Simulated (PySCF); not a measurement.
**Ra⁷¹⁺: ionisation energy**

Ra⁷¹⁺ [Ne] 3s2 3p5 [3p1/2^2 3p3/2^3, M_J = 3/2] → Ra⁷²⁺ [Ne] 3s2 3p4 [3p1/2^2 3p3/2^2, M_J = 2], as a difference of total energies. All numbers are calculated (PySCF 2.14, the two-component X2C-1e Hamiltonian, in an even-tempered Gaussian basis (17 s from 26 bohr⁻², ratio 2.4; 15 p from 34 bohr⁻², ratio 2.4; 4 d from 120 bohr⁻², ratio 2.6; 4 f from 180 bohr⁻², ratio 2.6)). Correlated levels: 1s2 frozen; the 50 highest virtual spinors dropped. "Screened" scales the spin-orbit matrix elements by Boettger's factors to mimic the two-electron term; Breit and QED terms are absent.

```json
{"method": "GHF (spin-free)", "ionisation energy (eV)": "9111.2"}
{"method": "GMP2 (spin-free)", "ionisation energy (eV)": "9112.5"}
{"method": "GHF (screened spin-orbit)", "ionisation energy (eV)": "8888.0"}
{"method": "GMP2 (screened spin-orbit)", "ionisation energy (eV)": "8889.2"}
```

Breit and QED terms and the two-electron picture change are absent.

The spin-free rows relax to the high-spin LS determinant and lack the spin-orbit shift.

The labels give the starting determinants; with spin-orbit coupling the two ends relaxed to ⟨J²⟩ = 3.75, ⟨L²⟩ = 2.10, ⟨S²⟩ = 0.85 and ⟨J²⟩ = 6.00, ⟨L²⟩ = 3.38, ⟨S²⟩ = 1.43.

For comparison: 8880 ± 60 eV (theoretical estimate listed by NIST; NIST Atomic Spectra Database, ionization energies).
